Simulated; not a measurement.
Consider the redistribution: `[NH2][In]([NH2])[SH]` + `[BH2][Zn][CH2]C` → `C[CH2][In]([NH2])[SH]` + `[BH2][Zn][NH2]`.

Isolated molecules relaxed with PBE0-D4/def2-TZVP; ΔE leaves out vibrations. CCSD(T)/CBS adds triple-zeta CCSD(T) − MP2 to the extrapolated MP2 energy (def2 sets, frozen cores). Functionals use def2-TZVPP. B3LYP here is the variant with VWN-RPA as its local correlation; programs differ in this. def2 core potentials past Kr. For In outer-core shells are correlated without core-valence functions, which leaves a few kJ/mol of doubt a bond. Scalar relativity is left out up to krypton. One conformer a species, not always the lowest.

| level | ΔE (kcal/mol) | difference from CCSD(T)/CBS |
| --- | --- | --- |
| PBE-D4 | -9.3 | -1.1 |
| r2SCAN-D4 | -9.5 | -1.3 |
| PBE0-D4 | -8.3 | -0.1 |
| B3LYP-D4 | -8.8 | -0.6 |
| ωB97X-V | -7.9 | 0.3 |
| ωB97M-V | -8.0 | 0.2 |
| B2PLYP | -8.3 | -0.1 |
| PBE | -8.9 | -0.7 |
| r2SCAN | -9.4 | -1.2 |
| PBE0 | -7.9 | 0.3 |
| B3LYP | -8.2 | 0.0 |
| HF/def2-TZVPP | -6.4 | 1.8 |
| MP2/def2-TZVPP | -8.9 | -0.7 |
| SCS-MP2/def2-TZVPP | -8.2 | 0.0 |
| CCSD/def2-TZVPP | -7.9 | 0.3 |
| CCSD(T)/def2-TZVPP | -7.9 | 0.3 |
| HF/def2-QZVPP | -6.8 | 1.4 |
| MP2/def2-QZVPP | -9.2 | -1.0 |
| SCS-MP2/def2-QZVPP | -8.5 | -0.3 |
| HF/CBS(def2) | -6.9 | 1.3 |
| MP2/CBS(def2) | -9.2 | -1.0 |
| CCSD/CBS(def2) | -8.2 | 0.0 |
| CCSD(T)/CBS | -8.2 | 0 |

Largest T1 diagnostic among the species: 0.016.

From PBE to PBE0 (25 % exact exchange), in def2-TZVPP and without D4, ΔE moves by +1.0 kcal/mol. In def2-TZVPP, CCSD(T) changes the Hartree–Fock value by −1.5 kcal/mol (the triples alone add −0.1 kcal/mol) and MP2 changes it by −2.5 kcal/mol.

CCSD(T)/CBS has its own doubt, a few kJ/mol and more with outer-core shells, so smaller differences from it don't rank the levels.

Wall times of runs on species here (7 to 13 atoms): PBE-D4/def2-TZVPP single point (4 runs), 1.6 to 4.4 s each on 2 to 4 threads, plus one NVIDIA H100 GPU for one of the runs; PBE0-D4/def2-TZVP vibrational analysis (2 runs), 79 s to 1.7 min each on 2 to 4 threads. They ran on various AMD EPYC and Arm Neoverse processors (where recorded). Some hosts and some GPUs were shared with other jobs. The program was a development build.
